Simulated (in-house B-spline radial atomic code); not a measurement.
A calculation on Cm IX (Cm8+) (with a hole in an inner shell): its settings, and results tabulated from the run. Method: Dirac-Hartree-Fock, average of configuration, Fermi nucleus of rms radius 5.81532 fm. Calculated with a B-spline radial code for spherical atoms.

Command:
```bash
python run_scf.py task.json out
```
Settings (nuclear radius in fm, mass in u):
```
Z                96
configuration    1s2 2s2 2p6 3s2 3p6 3d10 4s2 4p6 4d10 4f14 5s2 5p6 5d10 5f5 6s1 6p4
hamiltonian      dirac
method           hf
spin_polarised   False
nucleus          fermi
rms_radius       5.81532
atomic_mass      247.07035
speed_of_light   137.035999084
```

Output (hartree, bohr):
```
 radial grid: 67 intervals, B-splines of order 8, outer radius 22.069 bohr

 iter        energy (Eh)    residual
    1      -31283.530725    2.10e+00
    2      -31302.712554    5.75e-01
    3      -31307.429975    1.44e-01
    4      -31307.784959    3.86e-02
    5      -31307.820504    1.80e-02
    6      -31307.825155    4.68e-03
    7      -31307.825543    2.56e-04
    8      -31307.825544    4.52e-05
    9      -31307.825544    1.78e-06
   10      -31307.825544    3.12e-07

 total energy                    -31307.82554
 kinetic                           39196.9539
 electron-nucleus                 -81238.0070
 electron-electron                 10733.2276

 first-order corrections (not in the total)
   Gaunt                            49.1369
   retardation                      -5.1555
   frequency dependence             -1.2376
   self-energy                      40.8633
   Uehling                         -10.8993
   Wichmann-Kroll                    0.6080
   recoil                            0.0387

 orbital      occ     eigenvalue          <r>       <r^2>       <1/r>       r_max    small
 1s1/2      2.000     -4752.3877    0.0128071 0.000231813     132.363    0.007512  1.41e-01
 2s1/2      2.000      -912.9631    0.0528825  0.00338782     33.8031     0.04544  3.35e-02
 2p1/2      2.000      -880.8868    0.0426065  0.00231588     33.7458     0.03207  3.36e-02
 2p3/2      4.000      -706.5359    0.0533591  0.00347293     23.9327      0.0415  2.79e-02
 3s1/2      2.000      -240.0910     0.137843   0.0219178     12.2486      0.1285  1.16e-02
 3p1/2      2.000      -225.4822     0.129276   0.0196327     12.1487      0.1187  1.15e-02
 3p3/2      4.000      -184.4717     0.148481   0.0256667     9.55778      0.1372  9.87e-03
 3d3/2      4.000      -161.6984     0.127903   0.0192077     9.44065      0.1053  9.73e-03
 3d5/2      6.000      -153.6440     0.133511   0.0208022     8.94048      0.1102  9.32e-03
 4s1/2      2.000       -67.6032     0.298457    0.100667     5.24284      0.2854  4.25e-03
 4p1/2      2.000       -60.8862     0.296201    0.099958     5.13309      0.2812  4.15e-03
 4p3/2      4.000       -49.8287     0.332329    0.125495     4.27172      0.3159  3.55e-03
 4d3/2      4.000       -39.1733     0.327575    0.123612     4.08915      0.3034  3.33e-03
 4d5/2      6.000       -37.1572     0.338342    0.131633     3.91401      0.3134  3.18e-03
 4f5/2      6.000       -23.1024     0.324238    0.122455     3.65025      0.2646  2.81e-03
 4f7/2      8.000       -22.5656     0.329448    0.126264     3.58473      0.2689  2.75e-03
 5s1/2      2.000       -19.1192     0.617435    0.425764     2.32967      0.5882  1.38e-03
 5p1/2      2.000       -16.3387     0.638332     0.45703      2.2234      0.6024  1.29e-03
 5p3/2      4.000       -13.5850     0.711969    0.567988     1.91181      0.6712  1.09e-03
 5d3/2      4.000        -9.3555     0.780754    0.689577     1.70431      0.7156  8.98e-04
 5d5/2      6.000        -8.9291     0.806157    0.734665     1.63794      0.7383  8.48e-04
 5f5/2      2.143        -4.4367      1.03104     1.22971     1.24603      0.8746  5.20e-04
 5f7/2      2.857        -4.3773      1.04717     1.26773     1.22409      0.8884  5.05e-04
 6s1/2      1.000        -6.1348      1.27673     1.80984     1.05778       1.209  4.03e-04
 6p1/2      1.333        -5.1091      1.37321     2.09708     0.97366        1.29  3.51e-04
 6p3/2      2.667        -4.5027      1.52823     2.59013    0.850871        1.44  2.87e-04

 Slater integrals (Eh)
   F0(5f5/2,5f5/2)               0.874341
   F2(5f5/2,5f5/2)               0.450596
   F4(5f5/2,5f5/2)               0.299598
   F0(5f5/2,5f7/2)               0.867491
   F2(5f5/2,5f7/2)               0.447240
   F4(5f5/2,5f7/2)               0.297360
   G2(5f5/2,5f7/2)               0.446599
   G4(5f5/2,5f7/2)               0.297002
   G6(5f5/2,5f7/2)               0.220011
   F0(5f5/2,6s1/2)               0.764111
   G3(5f5/2,6s1/2)               0.222893
   F0(5f5/2,6p1/2)               0.727243
   G2(5f5/2,6p1/2)               0.221620
   F0(5f5/2,6p3/2)               0.671881
   F2(5f5/2,6p3/2)               0.292135
   G2(5f5/2,6p3/2)               0.157860
   G4(5f5/2,6p3/2)               0.124512
   F0(5f7/2,5f7/2)               0.860837
   F2(5f7/2,5f7/2)               0.444174
   F4(5f7/2,5f7/2)               0.295379
   F6(5f7/2,5f7/2)               0.218809
   F0(5f7/2,6s1/2)               0.760169
   G3(5f7/2,6s1/2)               0.227726
   F0(5f7/2,6p1/2)               0.723914
   (list cut)
```

Time taken, with all properties: 1.1 s on 1 thread of Intel(R) Xeon(R) 6975P-C (shared host).

For the Dirac Hamiltonian the kinetic term is c α·p + (β - 1)c².
